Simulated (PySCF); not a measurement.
# Basis-set dependence of population analyses: `C=C[SiH2]CCl`

C3H7ClSi.
Structure used (PBE0-D3(BJ)/def2-SVP), in Å, numbered top down from 1:
```xyz
12
C3H7ClSi angstrom
C      0.7867    0.3101    2.2078
C      2.0293    0.6733    2.5456
Si     3.3736    1.0298    1.3031
C      4.9028   -0.0217    1.6940
Cl     5.4863    0.3842    3.3423
H      0.4818    0.2029    1.1606
H      0.0153    0.1031    2.9584
H      2.2805    0.7614    3.6107
H      2.8844    0.6900   -0.0713
H      3.7953    2.4627    1.3386
H      5.7268    0.1642    0.9897
H      4.6716   -1.0968    1.6771
```

PBE0 throughout (PySCF), one geometry, spherical d and f functions. One conformer (not necessarily the lowest) at the PBE0-D3(BJ)/def2-SVP geometry, without solvent, vibrations or thermal averaging. The first 7 of 10 kinds of atom are listed.

Mulliken charges (e):

| basis | functions | C1 | C2 | Si3 | C4 | Cl5 | H6 | H7 |
| --- | --- | --- | --- | --- | --- | --- | --- | --- |
| pcSseg-0 | 67 | -0.363 | -0.770 | +0.981 | -1.066 | -0.049 | +0.223 | +0.232 |
| 6-31G* | 92 | -0.360 | -0.318 | +0.510 | -0.658 | -0.070 | +0.178 | +0.180 |
| cc-pVDZ | 113 | -0.029 | -0.209 | +0.376 | -0.262 | -0.130 | +0.050 | +0.052 |
| def2-SVP | 113 | -0.063 | -0.282 | +0.507 | -0.276 | -0.168 | +0.058 | +0.062 |
| aug-cc-pVDZ | 186 | +0.631 | +0.476 | +0.160 | -0.017 | -0.130 | -0.405 | -0.333 |
| 6-311+G(2d,p) | 193 | -0.449 | -0.108 | +0.513 | -0.569 | -0.013 | +0.126 | +0.126 |
| def2-TZVP | 209 | -0.243 | -0.242 | +0.236 | -0.253 | -0.155 | +0.132 | +0.133 |
| cc-pVTZ | 256 | -0.235 | -0.219 | +0.282 | -0.222 | -0.161 | +0.121 | +0.128 |
| IGLO-III | 263 | -0.212 | -0.322 | +0.810 | -0.520 | -0.037 | +0.096 | +0.113 |

IAO charges (e):

```tsv
basis	functions	C1	C2	Si3	C4	Cl5	H6	H7
pcSseg-0	67	-0.257	-0.407	+0.647	-0.542	-0.095	+0.141	+0.150
6-31G*	92	-0.258	-0.421	+0.754	-0.527	-0.104	+0.143	+0.149
cc-pVDZ	113	-0.264	-0.418	+0.748	-0.517	-0.105	+0.143	+0.149
def2-SVP	113	-0.255	-0.418	+0.764	-0.517	-0.096	+0.138	+0.145
aug-cc-pVDZ	186	-0.276	-0.423	+0.751	-0.520	-0.111	+0.147	+0.154
6-311+G(2d,p)	193	-0.275	-0.432	+0.782	-0.535	-0.106	+0.148	+0.154
def2-TZVP	209	-0.273	-0.435	+0.792	-0.539	-0.102	+0.147	+0.154
cc-pVTZ	256	-0.273	-0.431	+0.778	-0.535	-0.105	+0.148	+0.154
IGLO-III	263	-0.276	-0.434	+0.791	-0.540	-0.100	+0.148	+0.154
```

Hirshfeld charges (e):

```tsv
basis	functions	C1	C2	Si3	C4	Cl5	H6	H7
pcSseg-0	67	-0.073	-0.135	+0.329	-0.111	-0.076	+0.041	+0.049
6-31G*	92	-0.069	-0.136	+0.293	-0.104	-0.095	+0.048	+0.051
cc-pVDZ	113	-0.074	-0.136	+0.318	-0.118	-0.069	+0.045	+0.050
def2-SVP	113	-0.076	-0.137	+0.323	-0.122	-0.059	+0.045	+0.050
aug-cc-pVDZ	186	-0.084	-0.148	+0.325	-0.139	-0.054	+0.048	+0.053
6-311+G(2d,p)	193	-0.080	-0.148	+0.325	-0.134	-0.058	+0.048	+0.052
def2-TZVP	209	-0.080	-0.145	+0.320	-0.133	-0.060	+0.048	+0.052
cc-pVTZ	256	-0.080	-0.142	+0.320	-0.131	-0.062	+0.047	+0.052
IGLO-III	263	-0.084	-0.145	+0.320	-0.137	-0.045	+0.047	+0.052
```

ESP-fitted charges (e):

```tsv
basis	functions	C1	C2	Si3	C4	Cl5	H6	H7
pcSseg-0	67	-0.373	-0.250	+0.496	-0.416	-0.163	+0.179	+0.184
6-31G*	92	-0.353	-0.224	+0.446	-0.445	-0.130	+0.167	+0.174
cc-pVDZ	113	-0.334	-0.207	+0.421	-0.430	-0.114	+0.157	+0.164
def2-SVP	113	-0.318	-0.216	+0.435	-0.432	-0.104	+0.152	+0.159
aug-cc-pVDZ	186	-0.390	-0.202	+0.463	-0.484	-0.113	+0.176	+0.181
6-311+G(2d,p)	193	-0.400	-0.217	+0.470	-0.509	-0.107	+0.182	+0.188
def2-TZVP	209	-0.393	-0.202	+0.456	-0.467	-0.109	+0.178	+0.184
cc-pVTZ	256	-0.377	-0.202	+0.454	-0.458	-0.112	+0.172	+0.178
IGLO-III	263	-0.373	-0.221	+0.484	-0.551	-0.079	+0.170	+0.180
```

Q: Which scheme is steadiest as the basis changes?

A: Largest range over the bases for any column: Hirshfeld 0.05 e, ESP-fitted 0.14 e, IAO 0.15 e, Mulliken 1.25 e. Hirshfeld charges move least and Mulliken charges most, counted in e.

Q: How much do the charges still move between the two largest bases, cc-pVTZ and IGLO-III?

A: At most, over all atoms: Mulliken 0.528 e, IAO 0.013 e, Hirshfeld 0.017 e, ESP-fitted 0.093 e.

Q: What do the same runs give for the total energy, the frontier levels and the dipole moment?

A: 
| basis | energy (Eh) | HOMO (eV) | LUMO (eV) | μ (D) |
| --- | --- | --- | --- | --- |
| pcSseg-0 | -866.6422 | -7.97 | -0.44 | 2.14 |
| 6-31G* | -867.7344 | -7.72 | -0.26 | 1.85 |
| cc-pVDZ | -867.7827 | -7.77 | -0.39 | 1.66 |
| def2-SVP | -867.4542 | -7.77 | -0.44 | 1.58 |
| aug-cc-pVDZ | -867.7938 | -7.88 | -0.69 | 1.70 |
| 6-311+G(2d,p) | -867.8326 | -7.90 | -0.72 | 1.70 |
| def2-TZVP | -867.8439 | -7.87 | -0.65 | 1.64 |
| cc-pVTZ | -867.8505 | -7.86 | -0.59 | 1.66 |
| IGLO-III | -867.8440 | -7.84 | -0.67 | 1.50 |

The dipole is fixed by the density alone, so its range of 0.64 D shows that the density itself changes with the basis, not only its division among atoms.

Time and hardware: 9 timed runs behind this (inputs of 12 atoms) needed 4.7 to 32 s of wall time each (median 18 s), on one thread of Arm Neoverse V2. For example: PBE0/pcSseg-0 NMR shielding, 4.7 s; PBE0/def2-SVP NMR shielding, 8 s; PBE0/cc-pVDZ NMR shielding, 9.2 s; PBE0/aug-cc-pVDZ NMR shielding, 20 s; PBE0/def2-TZVP NMR shielding, 22 s; PBE0/cc-pVTZ NMR shielding, 32 s. The times give a sense of scale, and aren't a controlled comparison. The hosts were shared with other jobs.
